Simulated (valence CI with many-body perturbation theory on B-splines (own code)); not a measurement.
The numbers below are computed, except where a source is named.
**Fr⁷⁹⁺: magnetic and hyperfine properties of the levels**

Level of theory: configuration interaction combined with many-body perturbation theory (CI+MBPT): six valence electrons over a frozen Dirac-Fock core [He], a basis of 9 s, 9 p, 8 d, 6 f, 3 g, 1 h functions for each j, with the one-electron correlation potential Σ1, the two-electron term Σ2, the three-electron term Σ3, Breit, model QED; selected CI, second order for the rest, scaled by the run's own slope (own B-spline code, finite nucleus).

The last digits are not significant, and no measured levels were compared; by estimate large intervals hold to a few tenths of a per cent, small ones and those within an open d or f shell to about a per cent. Among the levels kept, up to 1900 cm⁻¹ of a level comes from second order outside the variational space, and about a tenth of that is noise between levels of different J, which matters for small intervals.

A/g_I is the dipole constant over the nuclear g factor μ/I (μ in nuclear magnetons, uniformly magnetised nucleus), B/Q the quadrupole constant per barn. Both hold the static response of the core; the bare values leave it out. Large factors of s and p1/2 electrons are usually good to 5 to 10 %; those of open d and f shells near neutrality can be off by tens of per cent, and small factors of p3/2, d and f electrons come from cancelling terms and can be off by a factor of two or in sign, in half-filled shells by more. B is blank for J = 1/2, where it vanishes, and for nearly pure S terms. Energies count from the lowest level. Levels with J = 0 are left out.

Levels are named by their leading jj configuration (3d3/2^4 stands for four electrons in 3d with j = 3/2), which in mixed levels can hold well under half, so a name can repeat and another be missing. Letters in brackets count levels of one name in rising energy.

```csv
Level,E (Ry),g,A/g_I (MHz),A/g_I bare,B/Q (MHz/b),B/Q bare
(2s^2 2p1/2^2 2p3/2^2) J=2,0.0,1.288,1390000,1420000,92500,92600
(2s^2 2p1/2 2p3/2^3) J=1,220.7,1.457,-2530000,-2480000,-1430000,-1430000
(2s^2 2p1/2 2p3/2^3) J=2,222.0,1.107,5340000,5350000,-2950000,-2960000
(2s 2p1/2^2 2p3/2^3) J=2,259.6,1.446,1.36e+07,1.35e+07,-2840000,-2850000
(2s 2p1/2^2 2p3/2^3) J=1,267.4,1.133,-1.09e+07,-1.07e+07,-1270000,-1280000
(2s 2p1/2 2p3/2^4) J=1,484.6,1.252,3.38e+07,3.35e+07,-145000,-146000
(2s^2 2p1/2^2 2p3/2 3s) J=2,877.6,1.463,4650000,4640000,2830000,2840000
(2s^2 2p1/2^2 2p3/2 3s) J=1,878.4,1.119,-1840000,-1780000,1430000,1430000
(2s^2 2p1/2^2 2p3/2 3p1/2) J=1,889.4,1.450,476000,516000,1410000,1410000
(2s^2 2p1/2^2 2p3/2 3p1/2) J=2,889.4,1.130,2320000,2340000,2810000,2810000
(2s^2 2p1/2^2 2p3/2 3p3/2) J=3,952.8,1.303,907000,927000,3700000,3710000
(2s^2 2p1/2^2 2p3/2 3p3/2) J=1,952.9,1.309,903000,923000,-1470000,-1470000
(2s^2 2p1/2^2 2p3/2 3p3/2) J=2,955.5,1.299,910000,929000,41500,41500
(2s^2 2p1/2^2 2p3/2 3d3/2) J=2,963.6,1.022,819000,833000,-803,-783
(2s^2 2p1/2^2 2p3/2 3d3/2) J=3,964.3,1.045,817000,831000,2960000,2960000
(2s^2 2p1/2^2 2p3/2 3d3/2) J=1,964.7,1.049,815000,829000,-1190000,-1190000
(2s^2 2p1/2^2 2p3/2 3d5/2) J=4,978.7,1.223,576000,586000,2980000,2990000
(2s^2 2p1/2^2 2p3/2 3d5/2) J=2,979.8,1.203,191000,194000,-1970000,-1970000
(2s^2 2p1/2^2 2p3/2 3d5/2) J=3,981.1,1.201,471000,480000,-568000,-568000
(2s^2 2p1/2^2 2p3/2 3d5/2) J=1,982.4,1.086,-907000,-928000,327000,328000
(2s^2 2p1/2 2p3/2^2 3s) J=2 [a],1097.2,1.565,1990000,2000000,130000,130000
(2s^2 2p1/2 2p3/2^2 3s) J=1 [a],1098.3,1.283,-5790000,-5710000,33800,33900
(2s^2 2p1/2 2p3/2^2 3s) J=3,1098.9,1.283,6230000,6220000,-5760,-5780
(2s^2 2p1/2 2p3/2^2 3s) J=2 [b],1099.8,1.002,3250000,3280000,-34700,-34800
(2s^2 2p1/2 2p3/2^2 3s) J=1 [b],1104.5,1.283,1.58e+07,1.58e+07,-17100,-17100
(2s^2 2p1/2 2p3/2^2 3p1/2) J=1 [a],1108.6,1.620,-3470000,-3410000,50700,50800
(2s^2 2p1/2 2p3/2^2 3p1/2) J=2 [a],1109.1,1.178,2300000,2320000,11200,11200
(2s^2 2p1/2 2p3/2^2 3p1/2) J=3,1110.2,1.062,4680000,4680000,-23500,-23500
(2s^2 2p1/2 2p3/2^2 3p1/2) J=2 [b],1114.4,1.281,2170000,2200000,76300,76300
(2s^2 2p1/2 2p3/2^2 3p1/2) J=1 [b],1115.4,0.615,1.12e+07,1.12e+07,-3980,-3990
(2s 2p1/2^2 2p3/2^2 3s) J=3,1130.8,1.512,1.17e+07,1.16e+07,243000,244000
(2s 2p1/2^2 2p3/2^2 3s) J=2 [a],1133.6,1.347,1.17e+07,1.16e+07,124000,124000
```

Cost: the calculation behind this took 4.7 min of wall time on one thread of Intel Xeon at 2.3 GHz. The host was shared, so the time is rough.
